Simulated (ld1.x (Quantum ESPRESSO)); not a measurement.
**Building the TM potential for Fm (Z = 100) (LDA (PZ), scalar-relativistic).**

The input file (ld1.x (Quantum ESPRESSO) 7.5):

```
&input
   title='Fm', zed=100., rel=1, dft='PZ', iswitch=3,
   config='[Rn] 5f12 6d0 7s0 7p0',
   nld=4, rlderiv=4.00, eminld=-3.0, emaxld=5.0, deld=0.02
 /
 &inputp
   pseudotype=2, tm=.true., lloc=2,
   nlcc=.true., rcore=0.70,
   file_pseudopw='Fm.UPF', file_wfcaegen='ae.wfc', file_wfcncgen='nc.wfc', file_beta='beta', file_chi='chi'
 /
4
7S  1  0   0.00   0.00  2.20  2.20  0.0
7P  2  1   0.00   0.00  2.80  2.80  0.0
5F  4  3  12.00   0.00  1.25  1.25  0.0
6D  3  2   0.00   0.00  3.70  3.70  0.0
 &test
   configts(1)='5f12 6d0 7s0 7p0'
 /
```

Command:

```bash
ld1.x < Fm.in > Fm.out
```

Output (shortened: banner, matrices, multipoles, cross overlaps and the repeated all-electron block are left out):

```
Program LD1 v.7.5
     --------------------------- All-electron run ----------------------------

     Fm
     scalar relativistic calculation

     atomic number is100.00
     dft =PZ   lsd =0 sic =0 latt =0  beta=0.20 tr2=1.0E-14
     Exchange-correlation= PZ
                           (   1   1   0   0   0   0   0)
     mesh =1297 r(mesh) =  98.97129 a.u. xmin = -7.00 dx = 0.01250
     1 Ry =  13.60569312 eV, c = 137.03599908

     n l     nl                  e(Ry)          e(Ha)          e(eV)
     1 0     1S 1( 2.00)    -10503.2874     -5251.6437   -142904.5057
     2 0     2S 1( 2.00)     -2030.3713     -1015.1857    -27624.6093
     2 1     2P 1( 6.00)     -1628.2844      -814.1422    -22153.9384
     3 0     3S 1( 2.00)      -526.5570      -263.2785     -7164.1723
     3 1     3P 1( 6.00)      -417.2182      -208.6091     -5676.5421
     4 0     4S 1( 2.00)      -141.0845       -70.5423     -1919.5531
     4 1     4P 1( 6.00)      -105.5505       -52.7753     -1436.0881
     3 2     3D 1(10.00)      -335.2230      -167.6115     -4560.9412
     5 0     5S 1( 2.00)       -33.2417       -16.6209      -452.2769
     5 1     5P 1( 6.00)       -21.8179       -10.9089      -296.8474
     4 2     4D 1(10.00)       -74.3370       -37.1685     -1011.4061
     6 0     6S 1( 2.00)        -5.5336        -2.7668       -75.2890
     5 2     5D 1(10.00)       -11.1205        -5.5603      -151.3021
     4 3     4F 1(14.00)       -42.7430       -21.3715      -581.5478
     6 1     6P 1( 6.00)        -2.9377        -1.4689       -39.9697
     5 3     5F 1(12.00)        -1.4663        -0.7332       -19.9504
     6 2     6D 1( 0.00)        -0.9745        -0.4872       -13.2585
     7 0     7S 1( 0.00)        -1.1680        -0.5840       -15.8912
     7 1     7P 1( 0.00)        -0.7275        -0.3637        -9.8980

     final scf error:  9.0E-15 reached in  33 iterations

     Etot =  -69432.274703 Ry,  -34716.137351 Ha, -944674.222435 eV

     Ekin =   85303.365602 Ry,   42651.682801 Ha, 1160611.414734 eV
     Encl = -179092.713748 Ry,  -89546.356874 Ha,-2436680.503823 eV
     Eh   =   25425.168280 Ry,   12712.584140 Ha,  345927.037224 eV
     Exc  =   -1068.094836 Ry,    -534.047418 Ha,  -14532.170569 eV

     normalization and overlap integrals

     s(1S/1S) =  1.000000  <r> =   0.0120  <r2> =    0.0002  r(max) =   0.0069
     s(2S/2S) =  1.000000  <r> =   0.0502  <r2> =    0.0030  r(max) =   0.0421
     s(2P/2P) =  1.000000  <r> =   0.0481  <r2> =    0.0028  r(max) =   0.0372
     s(3S/3S) =  1.000000  <r> =   0.1300  <r2> =    0.0194  r(max) =   0.1203
     s(3P/3P) =  1.000000  <r> =   0.1364  <r2> =    0.0216  r(max) =   0.1249
     s(4S/4S) =  1.000000  <r> =   0.2792  <r2> =    0.0879  r(max) =   0.2678
     s(4P/4P) =  1.000000  <r> =   0.3050  <r2> =    0.1055  r(max) =   0.2886
     s(3D/3D) =  1.000000  <r> =   0.1247  <r2> =    0.0182  r(max) =   0.1023
     s(5S/5S) =  1.000000  <r> =   0.5656  <r2> =    0.3577  r(max) =   0.5392
     s(5P/5P) =  1.000000  <r> =   0.6431  <r2> =    0.4643  r(max) =   0.6110
     s(4D/4D) =  1.000000  <r> =   0.3151  <r2> =    0.1141  r(max) =   0.2922
     s(6S/6S) =  1.000000  <r> =   1.2495  <r2> =    1.7464  r(max) =   1.1415
     s(5D/5D) =  1.000000  <r> =   0.7434  <r2> =    0.6279  r(max) =   0.6753
     s(4F/4F) =  1.000000  <r> =   0.3048  <r2> =    0.1078  r(max) =   0.2484
     s(6P/6P) =  1.000000  <r> =   1.5964  <r2> =    2.8745  r(max) =   1.3942
     s(5F/5F) =  1.000000  <r> =   1.1092  <r2> =    1.5224  r(max) =   0.8248
     s(6D/6D) =  1.000000  <r> =   2.6097  <r2> =    7.8742  r(max) =   2.1061
     s(7S/7S) =  1.000000  <r> =   3.1636  <r2> =   11.1590  r(max) =   2.8429
     s(7P/7P) =  1.000000  <r> =   4.2215  <r2> =   19.9486  r(max) =   3.7899

     ------------------------ End of All-electron run ------------------------

     --------------------- Generating NC pseudopotential ---------------------

      Generating local pot.: lloc=2, matching radius rcloc =   3.7000

      Computing core charge for nlcc:

       r > 0.70 : true rho core
       r < 0.70 : rho core = a sin(br)/r    a=  77.02  b=   3.46

      Integrated core pseudo-charge :  31.81

      Wfc   7S  rcut= 2.214  Using Troullier-Martins method

      Wfc   7P  rcut= 2.773  Using Troullier-Martins method

      Wfc   5F  rcut= 1.246  Using Troullier-Martins method

     ------------------- End of pseudopotential generation -------------------

     Computing logarithmic derivative in   4.00923
     Computing logarithmic derivative in   4.00923
     Computing the partial wave expansion
     R is outside the sphere for l=    0 j= 0.00
     R is outside the sphere for l=    1 j= 0.00
       no projector for channel:   2
     R is outside the sphere for l=    3 j= 0.00

     ---------------------- Testing the pseudopotential ----------------------

     Fm
     scalar relativistic calculation

     atomic number is100.00   valence charge is 14.00
     dft =PZ   lsd =0 sic =0 latt =0  beta=0.20 tr2=1.0E-14
     mesh =1297 r(mesh) =  98.97129 xmin = -7.00 dx = 0.01250

     n l     nl             e AE (Ry)        e PS (Ry)    De AE-PS (Ry)
     4 3     5F   1(12.00)       -1.46633       -1.46630       -0.00003
     3 2     6D   1( 0.00)       -0.97448       -0.97448        0.00000
     1 0     7S   1( 0.00)       -1.16798       -1.16798       -0.00000
     2 1     7P   1( 0.00)       -0.72749       -0.72748       -0.00000

     eps = 7.9E-16  iter =  6

     Etot =  -69432.274703 Ry,  -34716.137351 Ha, -944674.222435 eV
     Etotps =  -216.282172 Ry,    -108.141086 Ha,   -2942.668856 eV

     Ekin =     221.335787 Ry,     110.667893 Ha,    3011.426794 eV
     Encl =    -265.722674 Ry,    -132.861337 Ha,   -3615.341164 eV
     Ehrt =     117.922410 Ry,      58.961205 Ha,    1604.416121 eV
     Ecxc =    -114.047185 Ry,     -57.023593 Ha,   -1551.691007 eV
     (Ecc =     -82.616607 Ry,     -41.308304 Ha,   -1124.056205 eV)
     Epseu=    -175.770509 Ry,     -87.885254 Ha,   -2391.479601 eV

     ---------------------- End of pseudopotential test ----------------------
```

Note: ghost states, extra bound levels that the all-electron valence spectrum of the same l lacks: s at -17.2 eV, p at -6.0 eV. A true bound ghost makes a file unfit for plane-wave use.

Generation and configuration tests took about 6.3 s on one core of a shared server CPU.
